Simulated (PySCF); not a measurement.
# AtS₄⁻, singlet: molecular constants

Computed with PySCF, B3LYP, basis At def2-SVPD with ECP60, S def2-SVPD (scalar-relativistic core potentials, no spin–orbit coupling, density fitting).

The structure is a minimum.

```json
{
 "Point group": "Td",
 "Bond lengths": "At–S 2.459 Å (×4)",
 "Bond angles": "S–At–S 109.5° (×6)",
 "Dipole moment about the centre of mass": "0.00 D",
 "Entropy at 298.15 K and 1 bar": "376.6 J/(mol K)",
 "Lowest empty level": "-1.38 eV",
 "Heat capacity Cp at 298.15 K": "101.4 J/(mol K)",
 "Highest occupied level": "-3.08 eV",
 "Rotational constants": "0.0327, 0.0327, 0.0327 cm⁻¹",
 "Rotational symmetry number": "12",
 "Zero-point energy": "10.9 kJ/mol",
 "Enthalpy at 298.15 K above 0 K": "23.43 kJ/mol",
 "Principal polarisabilities": "182.8, 182.8, 182.8 bohr³",
 "Principal quadrupole moments (Buckingham, traceless) about the centre of mass": "0.00, 0.00, 0.00 D Å"
}
```

Harmonic modes (masses in u: At 209.987, S 31.972):
```
symmetry  ω (cm⁻¹)  IR (km/mol, summed over degenerate members)  μ (u)     type
       e       101                                          0.0  31.97     bend
      t2       124                                         15.2  38.42     bend
      t2       313                                          168  37.75  stretch
      a1       316                                          0.0  31.97  stretch
```

In Td the vibrations span e + 2t2 + a1. The a1, e modes carry no infrared intensity, as symmetry demands.

Charges (e); Mulliken and Löwdin values are unreliable with diffuse functions:
```csv
atom,Mulliken,Löwdin,polar tensor,Mayer order to At1
At1,1.65,0.54,1.32,–
"S2,3,4,5",-0.66,-0.39,-0.58,0.84
```

Mulliken populations on At1 (electrons outside its core potential): s 3.45, p 9.48, d 10.41.

Counting electrons, astatine keeps none of its valence electrons outside its bonds, so the VSEPR class is AX4 and the expected shape is tetrahedral (Td), as computed.

Other isomers or separated fragments may lie lower. Spin–orbit coupling, left out here, can matter for elements this heavy.

The final relaxation and frequency run took 38 s on 4 threads of a shared Arm Neoverse V2 host, with 143 basis functions and 6 gradients; the process peaked at 1.7 GiB. Launch command: `OMP_NUM_THREADS=4 python axn.py task.json out`.
